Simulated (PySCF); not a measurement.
Work out the structure from these simulated measurements.

Formula: C3H8O3S.

| Property | Result |
| --- | --- |
| NMR, other nuclei | isotropic shieldings of nuclei other than C and H, by class: 88 (2 O), 116 (1 O), 168 (1 S) ppm [GIAO B97-2/pcSseg-1] |
| Polarisability | 67.4 au [wB97X-D/def2-SVPD] |
| Dipole | 3.88 D [wB97X-D/def2-SVPD] |
| 1H NMR | chemical shifts (computed TMS as zero) by class: 4.55 (1 H), 2.89 (2 H), 1.76 (2 H), 1.20 (3 H) ppm [GIAO B97-2/pcSseg-1] |
| XPS | S2p3/2 174.7, C1s 290.9, C1s 291.4, C1s 291.9, O1s 538.0 (×2), O1s 539.9, S1s 2483.7 eV [ΔSCF SCAN, pcX-2 on the ionised atom, pcseg-1 elsewhere, spin-free X2C, 2p3/2 from a spin–orbit splitting computed afterwards within the 2p shell] |
| Rotational structure | rotational constants A, B, C: 3.917, 1.585, 1.506 GHz [PBE0-D3(BJ)/def2-SVP] |
| Valence photoelectron | vertical ionisation energy: 11.27 eV [ΔSCF wB97X-D/def2-SVPD] |
| 13C NMR | chemical shifts (computed TMS as zero) by class: 60.0 (1 C), 20.0 (1 C), 14.4 (1 C) ppm [GIAO B97-2/pcSseg-1] |
| Triplet | lowest triplet excitation (Tamm–Dancoff): 7.95 eV [TDA wB97X-D/def2-SVPD] |
| UV, first state | lowest singlet excitation: 8.32 eV (149 nm, f = 0.012) [TDDFT wB97X-D/def2-SVPD] |

Gas-phase values; electronic properties from PySCF, density fitting. Levels stand in brackets. Geometry: PBE0-D3(BJ)/def2-SVP, one conformer, isolated molecule. NMR classes are plain means over equivalent atoms (diastereotopic ones count apart unless rotation or inversion swaps them), as if these changed places fast.

Question: Propose a structure and show how it fits.

Answer: Numbering: `[CH3:1][CH2:2][CH2:3][S:4](=[O:5])(=[O:6])[OH:7]`. 3 carbons fall into 3 classes; from least to most shielded: sp3 carbon bound to sulfur [C3] (60.0 ppm), chain CH2 carbon [C2] (20.0 ppm), methyl carbon [C1] (14.4 ppm). Hydrogen classes from least to most shielded: 1 H on a hydroxyl oxygen, O7 (4.55 ppm), 2 H on an sp3 carbon bound to sulfur, C3 (2.89 ppm), 2 H on a chain CH2 carbon, C2 (1.76 ppm, a mean of values up to 0.5 ppm apart in this geometry), 3 H on a methyl carbon, C1 (1.20 ppm, a mean of values up to 0.9 ppm apart in this geometry). The other shieldings belong to: 88 ppm, sulfonyl oxygen [O5/O6]; 116 ppm, hydroxyl oxygen [O7]; 168 ppm, sulfonyl sulfur [S4]. The core levels belong to: S2p3/2 174.7 eV, sulfonyl sulfur [S4]; C1s 290.9 eV, methyl carbon [C1]; C1s 291.4 eV, chain CH2 carbon [C2]; C1s 291.9 eV, sp3 carbon bound to sulfur [C3]; O1s 538.0 eV, sulfonyl oxygen [O5/O6]; O1s 539.9 eV, hydroxyl oxygen [O7]; S1s 2483.7 eV, sulfonyl sulfur [S4]. One atom of each topological class was ionised and stands for its class. The first electron is taken from the HOMO, whose largest Löwdin shares are 0.41 on a sulfonyl oxygen, 0.15 on a sulfonyl oxygen, 0.11 on the sp3 carbon bound to sulfur and 0.09 on the sulfonyl sulfur. The optimised geometry has point group C1 and is an asymmetric top. Structure: `CCCS(=O)(=O)O`. Computed isomers that give other values at the same levels: `CC(C)S(=O)(=O)O` (rotational constant A: 3.104 GHz; this holds for the one conformer computed); `CCOS(C)(=O)=O` (smallest rotational constant: 1.432 GHz; this holds for the one conformer computed); `CCS(=O)(=O)OC` (core binding energies: S2p3/2 174.4, C1s 291.4, C1s 291.9, C1s 292.9, O1s 537.9 (×2), O1s 539.3, S1s 2483.4 eV). The assignments are read from this structure; whether some other isomer fits the data as well wasn't checked.

Shape of the structure used: `[CH3:1][CH2:2][CH2:3][S:4](=[O:5])(=[O:6])[OH:7]`: C1–C2–C3–S4 67°, C2–C3–S4–O5 -77°, H–O7–S4–C3 -110°.

Time and hardware: 7 timed runs behind this (inputs of 15 atoms) took 19 s to 5.5 min of wall time each (median 88 s), on one thread (processor not recorded). Among them: B97-2/pcSseg-1 NMR shielding, 19 s; PBE0-D3(BJ)/def2-SVP geometry optimisation (3 runs), 68 s to 2.4 min each; TDDFT wB97X-D/def2-SVPD, 5.5 min. This isn't a like-for-like benchmark.
